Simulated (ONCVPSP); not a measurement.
# Scattering properties, ONCV potential for berkelium

```
Element                 : Bk
Generator               : ONCVPSP 4.0.1
Type                    : optimised norm-conserving Vanderbilt (ONCV)
Functional              : PBE
Relativity              : scalar-relativistic
Frozen core             : [Xe] 4f14 5d10
Valence charge          : 19
Reference configuration : 5f9 6s2 6p6 7s1.5 7p0.5
Partial waves           : 6s+7s: rc 2.10 bohr, ncon 4, nbas 9, qcut 5.9 1/bohr, 2 projectors; 6p+7p: rc 3.35 bohr, ncon 4, nbas 7, qcut 3.8 1/bohr, 2 projectors; d scattering state at 0.27 Ha: rc 3.15 bohr, ncon 3, nbas 6, qcut 3.6 1/bohr, 2 projectors, debl 3.1 Ha; 5f: rc 1.45 bohr, ncon 4, nbas 8, qcut 11.6 1/bohr, 2 projectors, debl 1.8 Ha
Local potential         : polynomial inside 1.45 bohr (lpopt 5, dvloc0 4 Ha)
Core correction         : Teter function, fcfact 4.5, rcfact 1.15
```

In the d channel the program set the typed energies aside and used 0.050, 3.150 Ha.

The phase is arctan(r·R′/R) of the radial function R(r), unwrapped; energies in Ha, scanned from -4 to 5 Ha. A pole is an energy at which the radial function vanishes at the test radius. The pseudo phase is shifted by a multiple of π to meet the all-electron one at the reference energy, and phase errors are pseudo minus all-electron; the curves can meet again beyond the range given. Levels narrower than the energy grid can be missing from the lists of poles.

Problem. For each channel, where are the poles, and over which energies does the pseudopotential scatter like the atom?

Solution.

| channel | radius (bohr) | reference energy (Ha) | poles, all-electron | poles, pseudo | unbroken range about the reference energy with phases within 0.05 rad | phase error 1 Ha above the reference energy (rad) |
| --- | --- | --- | --- | --- | --- | --- |
| s | 2.13 | -0.17 | -1.75, 4.40 | -1.75, 3.42, 4.76 | below 3.4 | -0.004 |
| p | 3.40 | -0.05 | -0.87, 1.25, 4.36 | -0.87, 1.25, 4.17 | below 2.5 | +0.000 |
| d | 3.20 | 0.05 | 0.32, 2.75 | 0.32, 2.76 | below 1.1 | +0.042 |
| f | 1.47 | -0.16 | 0.95 | 0.95 | the whole range | +0.000 |

Note: no bound ghost flagged; GHOST(+) flagged for s at 97.5 eV, d at 462.7 eV.

Phases in the d channel:

```csv
E (Ha),all-electron,pseudo
-3.98,1.445,1.445
-3.74,1.440,1.441
-3.50,1.435,1.436
-3.26,1.430,1.430
-3.02,1.423,1.423
-2.78,1.416,1.416
-2.54,1.407,1.407
-2.30,1.397,1.397
-2.06,1.384,1.385
-1.82,1.369,1.370
-1.58,1.349,1.350
-1.34,1.323,1.324
-1.10,1.286,1.287
-0.86,1.226,1.227
-0.62,1.111,1.113
-0.38,0.785,0.789
-0.14,-0.560,-0.557
0.10,-1.364,-1.364
0.34,-1.587,-1.586
0.58,-1.728,-1.725
0.82,-1.909,-1.899
1.06,-2.376,-2.331
1.30,-3.727,-3.652
1.54,-4.319,-4.300
1.78,-4.498,-4.491
2.02,-4.585,-4.580
2.26,-4.638,-4.636
2.50,-4.678,-4.676
2.74,-4.710,-4.710
2.98,-4.741,-4.741
3.22,-4.774,-4.774
3.46,-4.813,-4.812
3.70,-4.870,-4.865
3.94,-4.971,-4.954
4.18,-5.248,-5.149
4.42,-6.508,-5.861
4.66,-7.418,-7.137
4.90,-7.621,-7.504
```

The ONCVPSP run behind this took 8 s on one thread (processor not recorded).
